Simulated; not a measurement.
Q: All-electron atom: the uranium ion U77+ in [Ne] 3s2 3p3. Method: non-relativistic Kohn-Sham, TPSS, spin-polarised, spherical densities, point nucleus; open shells are filled with parallel spins first (spin-orbit coupling, left out, can overturn this in heavy ions); meta-GGA in the generalised Kohn-Sham scheme; relativity is left out, which matters for an element this heavy; computed with a radial shooting solver on a logarithmic mesh with Libxc functionals. Some entries of the table are withheld. Estimate them.

orbital,occ.,eigenvalue (eV),<1/r> (bohr^-1)
1s up,1,-107472.8,91.47
1s down,1,-107458.8,91.48
2s up,1,-24073.58,(1)
2s down,1,-24065.54,(2)
2p up,3,-23590.13,21.94
2p down,3,-23576.29,21.94
3s up,1,(3),9.361
3s down,1,(4),9.337
3p up,3,-9882.321,9.309
3p down,0,-9832.719,9.299

A: 
(1) 2s up <1/r> (bohr^-1): 21.96
(2) 2s down <1/r> (bohr^-1): 21.97
(3) 3s up eigenvalue (eV): -10070.17
(4) 3s down eigenvalue (eV): -10021.33

Run time: the run behind this took 0.08 s of wall time on one thread (processor not recorded).
